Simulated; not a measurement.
Consider the redistribution: `CO[SiH](N)Cl` + `[F][Hf]([F])([F])[Br]` → `CO[SiH](N)Br` + `[F][Hf]([F])([F])[Cl]`.

Gas-phase electronic energies from the program, PBE0-D4/def2-TZVP geometries. CCSD(T)/CBS is the MP2 limit (def2-TZVPP, def2-QZVPP) plus CCSD(T) − MP2 in def2-TZVPP, frozen cores. Functionals use def2-TZVPP. B3LYP here is the variant with VWN-RPA as its local correlation; programs differ in this. Elements past krypton have def2 core potentials. For Br, Hf outer-core shells are correlated without core-valence functions, which leaves a few kJ/mol of doubt a bond. Scalar relativity is left out up to krypton. Each species was taken in one conformer, which may not be the lowest.

```csv
level,ΔE (kcal/mol)
PBE0-D4,0.9
B3LYP-D4,0.9
HF/def2-TZVPP,2.0
SCS-MP2/def2-TZVPP,1.5
```

(1) What does CCSD(T)/CBS give? (An estimate is asked.)

Largest T1 diagnostic among the species: 0.016.

## Answers

(1) Computed: +1.0 kcal/mol. The listed levels differ from it by -0.1, -0.1, 1.0, 0.5 kcal/mol.

CCSD(T)/CBS has its own doubt, a few kJ/mol and more with outer-core shells, so smaller differences from it don't rank the levels.

Wall times of runs on species here: CCSD(T)/def2-TZVPP single point (4 runs), 5.5 s to 2.9 min each. They ran on 2 to 4 threads of various AMD EPYC and Arm Neoverse processors, plus one NVIDIA H100 GPU for one of the runs. Shared hosts and GPUs; development build.
